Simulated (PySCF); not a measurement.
## Ionisation energy along the 17-electron series

Calculated with PySCF 2.14 and a two-component X2C-1e Hamiltonian (Gaussian nucleus, no Breit or QED terms), each ion in its own even-tempered basis scaled to its charge; GMP2 freezes 1s2 and drops the highest virtual spinors. Values in eV. NIST values: (m) measured, (s) semi-empirical, (t) theoretical.

| ion | configuration | GHF (spin-free) | GMP2 (spin-free) | GHF (screened spin-orbit) | GMP2 (screened spin-orbit) | NIST |
| --- | --- | --- | --- | --- | --- | --- |
| Cm(79+) | [Ne] 3s2 3p5 | 11263.0 | 11264.5 | 10929.0 | 10930.4 | 10920 ± 140 (t) |
| Cf(81+) | [Ne] 3s2 3p5 | 11842.6 | 11844.1 | 11475.0 | 11476.4 | 11470 ± 160 (t) |

**Question.** Fill in the row of Bk(80+).

**Answer.** configuration: [Ne] 3s2 3p5; GHF (spin-free): 11550.7; GMP2 (spin-free): 11552.0; GHF (screened spin-orbit): 11200.2; GMP2 (screened spin-orbit): 11201.5; NIST: 11190 ± 150 (t).
